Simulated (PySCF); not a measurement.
A GIAO shielding run with PySCF 2.14 (density fitting, non-relativistic, gas phase) on `InChI=1S/C5H11NOSi2/c8-4-9-3-5-6-1-2-7-5/h1-2H,3-4,9H2,8H3`:

```
$ OMP_NUM_THREADS=1 python probes_run.py task.json out

{"job": {"kind": "nmr", "xc": "PBE0", "basis": "pcSseg-1"}, "charge": 0, "multiplicity": 1}
Si    -2.468146     1.477285    -0.612782
C     -1.734857     0.329803     0.718158
Si    -1.126476    -1.354564     0.108022
C      0.355656    -1.075510    -1.079321
C      1.445457    -0.432966    -0.337834
N      1.563439     0.831308    -0.065462
C      2.689394     0.930300     0.703697
C      3.212409    -0.308237     0.871606
O      2.419112    -1.186825     0.208917
H     -1.458928     1.841341    -1.604618
H     -2.982955     2.687971     0.035389
H     -3.583411     0.791308    -1.275408
H     -2.477466     0.178936     1.501133
H     -0.897663     0.851538     1.182389
H     -0.666348    -2.199649     1.220078
H     -2.148064    -2.081077    -0.655217
H      0.048851    -0.430602    -1.898288
H      0.705970    -2.022649    -1.481802
H      3.030165     1.874974     1.073204
H      4.068713    -0.692008     1.385103
```

Hardware: 1 thread of an AMD EPYC 9B45, shared host. The job also computes population analyses, field gradients, ring-centre shieldings.

(1) How large is the calculation?

(2) How long does it take, and how much memory does it need?

Answers

(1) 84 electrons, 222 basis functions and 1192 auxiliary functions.

(2) 26 s of wall time, with 14 SCF cycles and 5 response iterations; peak memory 1 GiB. Times on a shared host scatter by some tens of per cent.
